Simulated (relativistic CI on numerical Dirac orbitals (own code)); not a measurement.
**Inner-shell lines of Mc¹⁰⁴⁺**

Computed by Dirac-Coulomb-Breit CI, separate exchange-only KLI orbitals for each configuration, model QED, unscaled Slater integrals (own radial code, finite nucleus).

Configuration list (outside the closed core 2s2 2p6): 1s²3s, 1s3s3p, 1s3s4p, 1s3p², 1s²3p, 1s3p4p. Levels of other configurations are missing.

The table holds the strongest lines. The upper levels have an inner-shell vacancy. Auger decay, open to those above the ionisation limit, is not computed, and radiative decays to configurations outside the model are missing too. Absolute energies can be off by a few tenths of a per cent, so close lines can change order. LS names give the leading component, which can be well under half, for lower levels too. Brackets number the levels in order of energy.

| λ (Å) | Upper | Lower | A (s⁻¹) | gA (s⁻¹) |
| --- | --- | --- | --- | --- |
| 0.0631753 | 1s3s3p ⁴P°3/2 [4] | 1s²3s ²S1/2 [1] | 1.22e+16 | 4.89e+16 |
| 0.0631738 | 1s3p² ⁴P1/2 [7] | 1s²3p ²P°1/2 [2] | 1.85e+16 | 3.71e+16 |
| 0.0631708 | 1s3s3p ⁴P°1/2 [5] | 1s²3s ²S1/2 [1] | 7.18e+15 | 1.44e+16 |
| 0.0631513 | 1s3p² ²D5/2 [12] | 1s²3p ²P°3/2 [3] | 1.23e+16 | 7.40e+16 |
| 0.0631508 | 1s3p² ⁴P3/2 [13] | 1s²3p ²P°3/2 [3] | 1.18e+16 | 4.71e+16 |
| 0.0631483 | 1s3p² ²P1/2 [14] | 1s²3p ²P°3/2 [3] | 1.24e+16 | 2.48e+16 |
| 0.0631265 | 1s3s3p ²P°1/2 [6] | 1s²3s ²S1/2 [1] | 5.46e+15 | 1.09e+16 |
| 0.0620154 | 1s3p² ⁴P3/2 [13] | 1s²3p ²P°1/2 [2] | 1.12e+16 | 4.49e+16 |
| 0.062013 | 1s3p² ²P1/2 [14] | 1s²3p ²P°1/2 [2] | 2.87e+16 | 5.73e+16 |
| 0.0619953 | 1s3s3p ²P°3/2 [9] | 1s²3s ²S1/2 [1] | 2.33e+16 | 9.33e+16 |
| 0.0619915 | 1s3p² ²D3/2 [15] | 1s²3p ²P°1/2 [2] | 1.75e+16 | 6.98e+16 |
| 0.0619835 | 1s3s3p ²P°1/2 [10] | 1s²3s ²S1/2 [1] | 2.84e+16 | 5.68e+16 |
| 0.0619774 | 1s3p² ⁴P5/2 [16] | 1s²3p ²P°3/2 [3] | 7.25e+15 | 4.35e+16 |
| 0.0619686 | 1s3p² ²P3/2 [17] | 1s²3p ²P°3/2 [3] | 4.30e+16 | 1.72e+17 |
| 0.0619618 | 1s3p² ²S1/2 [18] | 1s²3p ²P°3/2 [3] | 2.15e+16 | 4.31e+16 |
| 0.0619607 | 1s3s3p ²P°3/2 [11] | 1s²3s ²S1/2 [1] | 5.54e+15 | 2.22e+16 |
| 0.0600484 | 1s3p4p ²D3/2 [22] | 1s²3p ²P°1/2 [2] | 4.23e+15 | 1.69e+16 |
| 0.0600247 | 1s3s4p ⁴P°3/2 [19] | 1s²3s ²S1/2 [1] | 4.27e+15 | 1.71e+16 |
| 0.0600221 | 1s3p4p ⁴D1/2 [24] | 1s²3p ²P°1/2 [2] | 3.82e+15 | 7.65e+15 |
| 0.0600028 | 1s3p4p ²D5/2 [33] | 1s²3p ²P°3/2 [3] | 4.27e+15 | 2.56e+16 |
| 0.0600006 | 1s3p4p ⁴P3/2 [34] | 1s²3p ²P°3/2 [3] | 3.61e+15 | 1.45e+16 |
| 0.0599968 | 1s3p4p ²P1/2 [35] | 1s²3p ²P°3/2 [3] | 4.25e+15 | 8.50e+15 |
| 0.0599863 | 1s3s4p ²P°1/2 [21] | 1s²3s ²S1/2 [1] | 2.82e+15 | 5.64e+15 |
| 0.0596093 | 1s3p4p ²D3/2 [30] | 1s²3p ²P°1/2 [2] | 6.60e+15 | 2.64e+16 |
| 0.0596083 | 1s3p4p ²P1/2 [31] | 1s²3p ²P°1/2 [2] | 1.21e+16 | 2.41e+16 |
| 0.0595903 | 1s3s4p ²P°3/2 [26] | 1s²3s ²S1/2 [1] | 7.54e+15 | 3.01e+16 |
| 0.0595891 | 1s3p4p ²D3/2 [32] | 1s²3p ²P°1/2 [2] | 5.49e+15 | 2.20e+16 |
| 0.0595883 | 1s3s4p ²P°1/2 [27] | 1s²3s ²S1/2 [1] | 1.21e+16 | 2.41e+16 |
| 0.0595718 | 1s3p4p ²P3/2 [38] | 1s²3p ²P°3/2 [3] | 4.62e+15 | 1.85e+16 |
| 0.0595683 | 1s3p4p ²P1/2 [39] | 1s²3p ²P°3/2 [3] | 9.38e+15 | 1.88e+16 |
| 0.0595675 | 1s3p4p ²D5/2 [40] | 1s²3p ²P°3/2 [3] | 8.41e+15 | 5.05e+16 |
| 0.0595649 | 1s3p4p ²D5/2 [41] | 1s²3p ²P°3/2 [3] | 3.57e+15 | 2.14e+16 |
| 0.0595605 | 1s3p4p ²P3/2 [42] | 1s²3p ²P°3/2 [3] | 7.43e+15 | 2.97e+16 |
| 0.0595573 | 1s3p4p ²S1/2 [43] | 1s²3p ²P°3/2 [3] | 2.72e+15 | 5.43e+15 |
| 0.059556 | 1s3s4p ²P°3/2 [28] | 1s²3s ²S1/2 [1] | 4.50e+15 | 1.80e+16 |

The run behind this took 0.26 s of wall time on one thread (processor not recorded).
